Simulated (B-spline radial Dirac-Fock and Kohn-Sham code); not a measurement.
## The Ta-like isoelectronic sequence (73 electrons), Z = 102 to 110

The computed values come from a radial B-spline solver: relaxed Dirac-Fock hole states (ΔSCF) with Breit and QED corrections and a finite nucleus. Binding energies in eV, tabulated ground configurations ([Xe] 4f14 5d5 throughout). Electron correlation is not included.

```
  ion   3d5/2   4p1/2   4f5/2   4f7/2  outermost level  NIST ionisation energy
No²⁹⁺  5594.2  2720.5  1466.6  1445.7       884.5 (5d)                 875 ± 4
Lr³⁰⁺  5773.4  2841.0  1543.6  1521.5       933.1 (5d)                 922 ± 4
Rf³¹⁺  5955.6  2964.8  1622.4  1598.9       982.9 (5d)                 972 ± 4
Db³²⁺  6140.6  3092.1  1702.9  1678.0      1033.8 (5d)                1022 ± 4
Sg³³⁺  6328.7  3222.9  1785.1  1758.8      1085.9 (5d)                1073 ± 5
Bh³⁴⁺       ?       ?       ?       ?                ?                       ?
Hs³⁵⁺  6713.6  3495.4  1954.7  1925.3      1193.5 (5d)                1180 ± 5
Mt³⁶⁺  6910.4  3637.3  2042.1  2011.1      1249.1 (5d)                1234 ± 5
Ds³⁷⁺  7110.1  3783.1  2131.1  2098.5      1305.8 (5d)                1290 ± 4
```

Question: Fill in the row of Bh³⁴⁺.

Answer: 3d5/2 6519.7, 4p1/2 3357.3, 4f5/2 1869.0, 4f7/2 1841.2, outermost 1139.1 (5d), NIST 1126 ± 5 eV.

NIST's values are for the lowest levels; a dash marks a value that is missing or belongs to another shell. Their kind here: theoretical. Where a p, d or f shell is open in either ion the computed value averages over both j values and all terms, while the table refers to the lowest levels; that difference holds spin-orbit splitting (largest in heavy or highly charged ions), term energies where several electrons share open shells, and correlation, and it can reach 10 % or more.
